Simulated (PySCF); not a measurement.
# Assignment exercise: C$_{7}$H$_{13}$NOSi

Atom-mapped SMILES (the numbers label the heavy atoms): `[CH3:1]/[N:2]=[CH:3]/[C@@:4]1([SiH3:5])[CH2:6][C@@H:7]1[C:8]([CH3:9])=[O:10]` (H(Xn): hydrogen on atom n). Ha(C6) is cis to C8 on the ring; Hb(C6) is trans to C8 on the ring.

[PySCF 2.14.0 with density-fitted response routines: structure optimised with GFN2-xTB; shielding tensors at PBE0/pcSseg-1 (GIAO); in vacuum; averaged over atoms made equivalent by symmetry, fast rotation or ring inversion; one conformer; relativity neglected]

References, each an isolated molecule treated in the same way: 13C (186.93 ppm), 1H (31.72 ppm) vs TMS.

(1) Assign these signals to the numbered atoms. 13C{1H} NMR (computed): δ 218.3, 172.1, 50.7, 37.2, 36.5, 32.9, 24.0.

(2) Assign these signals to the numbered atoms. 1H NMR (500 MHz, computed): δ 8.25 (s, 1H), 4.30 (s, 3H), 3.59 (s, 3H), 3.04 (m, 1H), 2.41 (s, 3H), 1.53 (m, 1H), 0.99 (m, 1H).

Answers

(1) 
| δ (ppm) | atoms | environment | reason |
| --- | --- | --- | --- |
| 218.3 | C8 | ketone carbonyl carbon | the double bond to the heteroatom, with no lone-pair donor beside it, deshields it most |
| 172.1 | C3 | C=N carbon | – |
| 50.7 | C1 | methyl carbon bonded to N | the inductive effect lowers its shielding |
| 37.2 | C6 | three-membered-ring carbon | a saturated carbon with 2 carbon neighbours and no heteroatom attached |
| 36.5 | C7 | three-membered-ring carbon | – |
| 32.9 | C9 | methyl carbon α to a carbonyl | the adjacent C=O deshields it moderately |
| 24.0 | C4 | three-membered-ring carbon | carbons of three-membered rings are unusually shielded |

C6 and C7 lie closer than the usual error of such a calculation, so a measured spectrum could show them in the other order.

(2) 
| δ (ppm) | atoms | environment | reason |
| --- | --- | --- | --- |
| 8.25 | H(C3) | hydrogen on a C=N carbon | – |
| 4.30 | H(Si5) | hydrogen on a silicon bonded to C | – |
| 3.59 | H(C1) | hydrogen on a methyl carbon bonded to N | its carbon carries N, which withdraws density |
| 3.04 | H(C7) | hydrogen on a three-membered-ring carbon | – |
| 2.41 | H(C9) | hydrogen on a methyl carbon α to a carbonyl | α to C=O |
| 1.53 | Hb(C6) | hydrogen on a three-membered-ring carbon | cyclopropane-type protons are shielded by the ring |
| 0.99 | Ha(C6) | hydrogen on a three-membered-ring carbon | – |

Shifts are as computed. Against solution values, carbons near 30 ppm lie about +3 ppm off and those near 130 ppm about +5 ppm. Of 1309 compounds with measured shifts, 239 miss one by over three times the rms of a fit or turn the order of signals round; such compounds aren't used in these exercises. Multiplicities follow the n + 1 count of equivalent neighbours, as no J values were calculated; m marks all less simple cases, F and P coupling included.

Cost: the PBE0/pcSseg-1 NMR shielding run behind this (23 atoms in its input) took 3.2 min on one thread of Intel Xeon at 2.5 GHz, with a peak memory of 1.1 GiB. The host was shared, so the time is rough.
